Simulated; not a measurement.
Program: an electronic-structure code.

Input:

```yaml
crystal:
  periodic: [false, false, false]
  atoms:
    - { symbol: In, position_ang: [-1.5284, -1.0182, 0.1803] }
    - { symbol: H, position_ang: [0.284, -0.7886, -1.1912] }
    - { symbol: H, position_ang: [-0.2269, -1.4792, -1.6422] }
    - { symbol: C, position_ang: [0.1771, 0.5766, 0.5608] }
    - { symbol: H, position_ang: [-0.0799, 0.9666, 1.5583] }
    - { symbol: H, position_ang: [1.2332, 0.2907, 0.6349] }
    - { symbol: H, position_ang: [0.1409, 1.452, -0.1009] }
magnetization:
  spin_polarized: true
basis:
  gaussian: { orbitals: def2-SVP }
hamiltonian:
  xc: b3lyp
  dispersion: d4
md:
  timestep: 1000.0
  n_steps: 25
  ensemble: nve
  temperature: 300.0
  initial_velocities: maxwell_boltzmann
  seed: 211280
```

Launched with:

```bash
$ dft run input.yaml --threads 1 --pin off --max-ram 2048MiB --backend cpu --events-out ev --progress --plain --runs-dir out
```

Task: What happens when this is run, and what is wrong with the input?

Result: The time step is many times too long. The program accepted the input, but its numbers aren't properties of this system. The calculation hadn't finished when its time ran out.

```
md step     0: t =     0.00 fs  T =   300.0 K  F+E_penalty+E_count = -6292.10676144 eV  E_kin = 0.193890 eV  conserved = -6291.91287145 eV  (27 SCF iters)
md step     2: t =  2000.00 fs  T = 36731840.1 K  F+E_penalty+E_count = -6272.30685901 eV  E_kin = 23739.788041 eV  conserved = 17467.50050855 eV  (231 SCF iters)
[... lines left out ...]
Error: SIGTERM received: run cancelled behind 475 evaluations of the mean field
```

The B3LYP-D4/def2-SVP dynamics run behind this (7 atoms in its input) was stopped at its time limit after 90 s of wall time on one thread of Arm Neoverse V2, with a peak memory of 0.19 GiB. The host was shared with other jobs. The program was a development build.
